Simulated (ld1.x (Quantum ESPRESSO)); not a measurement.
**Pseudopotential generation for Np: RRKJ, LDA (PZ), fully relativistic.**

Np (Z = 93), norm-conserving RRKJ (Kleinman–Bylander form), made with ld1.x (Quantum ESPRESSO) 7.5 (LDA (PZ), fully relativistic). Core [Xe] 4f14 5d10 6s2, reference 5f4 6p6 6d1 7s0 7p0 (charge +2). Waves: 6p (bound): rc 2.40 bohr; 6d (bound): rc 3.20 bohr; 5f (bound): rc 1.20 bohr; 7s (bound, empty): rc 2.95 bohr. Local part: the s channel. Core correction: a·sin(br)/r model core, default radius (core density twice the valence density).

Open shells are filled in proportion to 2j + 1 (rel_dist='average').

Task: Does the generator finish with these settings?

Result: Yes, a potential is produced.

Task: Does the potential have ghost states?

Result: No extra level below or beside the all-electron valence levels (p1/2, p3/2, d3/2, d5/2, f5/2, f7/2, s tested).

Task: Tests: 5f4 6p6 6d1 7s2 7p0; 5f4 6p6 6d1 7s1 7p0; 5f4 6p6 6d0 7s0 7p0; 5f4 6p6 6d1 7s1 7p1; 5f4 6p6 6d1 7s1.5 7p0; 5f4 6p5 6d1 7s2 7p0; 5f4 6p6 6d1.5 7s1.5 7p0. Which has the largest error in its energy relative to the reference configuration, and how large is it?

Result: 5f4 6p6 6d1 7s1 7p1, with -307 meV (all-electron minus pseudo) on -16.31 eV.

The run behind this took 4.9 s on one thread (processor not recorded).
